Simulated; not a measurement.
A structure relaxed at PBE-D4/def2-SVP, charge 0, singlet:

| atom | x (Å) | y (Å) | z (Å) |
| --- | --- | --- | --- |
| Ru1 | -0.1227 | 1.0272 | -0.9143 |
| C2 | -0.7232 | 2.7591 | -0.4516 |
| O3 | -1.1061 | 3.8137 | -0.1604 |
| C4 | -1.2125 | 0.9103 | -2.4547 |
| O5 | -1.8941 | 0.8335 | -3.3891 |
| C6 | 1.4731 | 1.5586 | -1.7914 |
| O7 | 2.3694 | 1.9815 | -2.4000 |
| Ru8 | -1.8237 | -0.4484 | 0.8397 |
| C9 | -1.9591 | -1.8150 | 2.1264 |
| O10 | -2.0189 | -2.6610 | 2.9174 |
| C11 | -3.3064 | -0.9692 | -0.2353 |
| O12 | -4.2039 | -1.2873 | -0.8952 |
| C13 | -2.8371 | 0.8703 | 1.7666 |
| O14 | -3.4479 | 1.6770 | 2.3309 |
| Ru15 | 1.9395 | -0.6629 | 0.1553 |
| C16 | 3.3943 | 0.4452 | 0.7158 |
| O17 | 4.2696 | 1.1130 | 1.0705 |
| C18 | 2.9215 | -1.4123 | -1.3050 |
| O19 | 3.5080 | -1.8798 | -2.1856 |
| C20 | 2.2555 | -2.0551 | 1.3604 |
| O21 | 2.4250 | -2.9187 | 2.1142 |
| Se22 | -0.2306 | -1.5401 | -0.8049 |
| Se23 | 0.3304 | 0.6603 | 1.5904 |

Problem. Give its formula and point group.

Solution. Ru3C9Se2O9. Point group Cs (tolerance 0.1 Å).

Problem. Summarise the bond lengths by kind (pairs closer than 1.2 times the sum of covalent radii, bridged metal pairs left out).

Solution. 9 × C–O 1.16 Å; 9 × C–Ru 1.87 to 1.91 Å; 6 × Ru–Se 2.53 to 2.57 Å.

In the def2 sets Ru takes a core potential; there is no spin–orbit coupling. Single mean-field runs in def2-SVP are fitted with def2-universal-jkfit.

Timing: the PBE-D4/def2-SVP relaxation behind this (23 atoms in its input) took 39 s on one NVIDIA H100 GPU, with 2 threads of AMD EPYC 7R13. Command: `dft run in.yaml --threads 2 --pin off --events-out ev --progress --plain --max-ram 22528MiB --backend cuda --devices 0, --max-vram 18GiB`. The host and GPU were shared with other jobs. The program was a development build.
